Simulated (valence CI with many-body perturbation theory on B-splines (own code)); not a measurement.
Results of a calculation; reference values are marked as such.
Hyperfine factors and g values of Rg80+

Level of theory: relativistic CI+MBPT: three valence electrons over a frozen Dirac-Fock core [Ar] 3d10, radial functions for each j: 11 s, 11 p, 10 d, 8 f, 5 g, 2 h, with the one-electron correlation potential Σ1 (screened to all orders), the two-electron term Σ2, the three-electron term Σ3, Breit, model QED; selected single and double excitations, second order for the rest, scaled by the run's own slope (own B-spline code, finite nucleus).

No measured spectrum was set against this ion. As an estimate, large intervals hold to a few tenths of a per cent, small ones and those within an open d or f shell to about a per cent. The list stops below the first excitations out of the core. The start configuration was taken from a lighter ion of the sequence.

A/g_I is the dipole constant over the nuclear g factor μ/I (μ in nuclear magnetons, uniformly magnetised nucleus), B/Q the quadrupole constant per barn. Both hold the static response of the core; the bare values leave it out. Large factors of s and p1/2 electrons are usually good to 5 to 10 %; those of open d and f shells near neutrality can be off by tens of per cent, and small factors of p3/2, d and f electrons come from cancelling terms and can be off by a factor of two or in sign, in half-filled shells by more. B is blank for J = 1/2, where it vanishes, and for nearly pure S terms. Energies count from the lowest level.

Levels are named by their leading jj configuration (3d3/2^4 stands for four electrons in 3d with j = 3/2), which in mixed levels can hold well under half, so a name can repeat and another be missing. Letters in brackets count levels of one name in rising energy.

| Level | E (eV) | g | A/g_I (MHz) | A/g_I bare | B/Q (MHz/b) | B/Q bare |
| --- | --- | --- | --- | --- | --- | --- |
| (4s^2 4p1/2) J=1/2 | 0.0 | 0.644 | 8640000 | 8440000 |  |  |
| (4s 4p1/2^2) J=1/2 | 208.0 | 2.020 | 2.01e+07 | 1.96e+07 |  |  |
| (4s^2 4p3/2) J=3/2 | 914.3 | 1.319 | 297000 | 285000 | 711000 | 696000 |
| (4s 4p1/2 4p3/2) J=3/2 [a] | 1095.8 | 1.608 | 3580000 | 3480000 | 586000 | 574000 |
| (4s 4p1/2 4p3/2) J=5/2 | 1111.9 | 1.322 | 5910000 | 5760000 | 645000 | 631000 |
| (4s 4p1/2 4p3/2) J=3/2 [b] | 1131.2 | 1.017 | 824000 | 801000 | 319000 | 312000 |
| (4s 4p1/2 4p3/2) J=1/2 | 1134.4 | 1.305 | -9050000 | -8840000 |  |  |
| (4s^2 4d3/2) J=3/2 | 1218.8 | 0.795 | 116000 | 118000 | 142000 | 140000 |
| (4p1/2^2 4p3/2) J=3/2 | 1338.4 | 1.304 | 391000 | 375000 | 669000 | 655000 |
| (4s^2 4d5/2) J=5/2 | 1380.9 | 1.188 | 82700 | 82800 | 127000 | 124000 |
| (4s 4p1/2 4d3/2) J=3/2 [a] | 1384.7 | 0.515 | -1380000 | -1350000 | 130000 | 129000 |
| (4s 4p1/2 4d3/2) J=5/2 | 1400.5 | 1.005 | 5820000 | 5680000 | 103000 | 102000 |
| (4s 4p1/2 4d3/2) J=1/2 | 1423.6 | 0.424 | -9310000 | -9080000 |  |  |
| (4s 4p1/2 4d3/2) J=3/2 [b] | 1428.6 | 1.227 | 5310000 | 5180000 | 88600 | 87300 |
| (4s 4p1/2 4d5/2) J=5/2 [a] | 1564.2 | 1.349 | 1640000 | 1610000 | 121000 | 118000 |
| (4s 4p1/2 4d5/2) J=7/2 | 1577.4 | 1.226 | 4110000 | 4010000 | 70200 | 68500 |
| (4s 4p1/2 4d5/2) J=5/2 [b] | 1587.4 | 1.033 | 134000 | 135000 | 121000 | 118000 |
| (4s 4p1/2 4d5/2) J=3/2 | 1589.9 | 1.120 | -5570000 | -5430000 | 64900 | 63500 |
| (4p1/2^2 4d3/2) J=3/2 | 1621.9 | 0.781 | 153000 | 150000 | 136000 | 134000 |
| (4s^2 4f5/2) J=5/2 | 1683.9 | 0.845 | 24400 | 29000 | 42800 | 38300 |
| (4s^2 4f7/2) J=7/2 | 1737.9 | 1.132 | 55900 | 56900 | 46200 | 38400 |
| (4p1/2^2 4d5/2) J=5/2 | 1799.4 | 1.184 | -12600 | -6780 | 107000 | 104000 |
| (4s 4p1/2 4f5/2) J=5/2 [a] | 1864.6 | 0.695 | -1070000 | -1040000 | 39900 | 35500 |
| (4s 4p1/2 4f5/2) J=7/2 | 1878.4 | 0.986 | 4090000 | 3990000 | -2840 | -6310 |
| (4s 4p1/2 4f5/2) J=5/2 [b] | 1886.6 | 1.058 | 2700000 | 2640000 | 61800 | 57900 |
| (4s 4p1/2 4f5/2) J=3/2 | 1887.3 | 0.650 | -5690000 | -5540000 | 5590 | 3480 |
| (4s 4p1/2 4f7/2) J=7/2 [a] | 1922.0 | 1.220 | 835000 | 819000 | 36200 | 28600 |
| (4s 4p1/2 4f7/2) J=9/2 | 1935.9 | 1.174 | 3210000 | 3130000 | -16100 | -22600 |
| (4s 4p1/2 4f7/2) J=7/2 [b] | 1940.3 | 1.048 | 152000 | 152000 | 75300 | 67900 |
| (4s 4p1/2 4f7/2) J=5/2 | 1943.1 | 1.067 | -3940000 | -3840000 | 10000 | 4670 |
| (4s 4p3/2^2) J=5/2 | 2018.6 | 1.444 | 4270000 | 4160000 | 73100 | 71600 |
| (4s 4p3/2^2) J=1/2 | 2047.8 | 1.961 | 2.01e+07 | 1.96e+07 |  |  |
| (4s 4p3/2^2) J=3/2 | 2052.9 | 1.187 | -3660000 | -3570000 | -56300 | -55200 |
| (4p1/2^2 4f5/2) J=5/2 | 2099.0 | 0.843 | 40800 | 41900 | 17300 | 13300 |
| (4p1/2^2 4f7/2) J=7/2 | 2156.8 | 1.131 | 14000 | 19100 | 12100 | 4920 |
| (4p1/2 4p3/2^2) J=3/2 | 2243.9 | 1.447 | -1280000 | -1250000 | 15800 | 15500 |
| (4p1/2 4p3/2^2) J=5/2 | 2246.2 | 1.180 | 2090000 | 2030000 | 15200 | 14900 |
| (4p1/2 4p3/2^2) J=1/2 | 2260.7 | 0.652 | 8730000 | 8520000 |  |  |
| (4s 4p3/2 4d3/2) J=3/2 [a] | 2314.5 | 1.261 | 1900000 | 1850000 | 4410 | 3440 |
| (4s 4p3/2 4d3/2) J=1/2 [a] | 2315.0 | 2.185 | 9110000 | 8880000 |  |  |

Time and hardware: the run behind this took 70 s of wall time on one thread of Intel Xeon 6975P-C (Granite Rapids). The host was shared with other jobs.
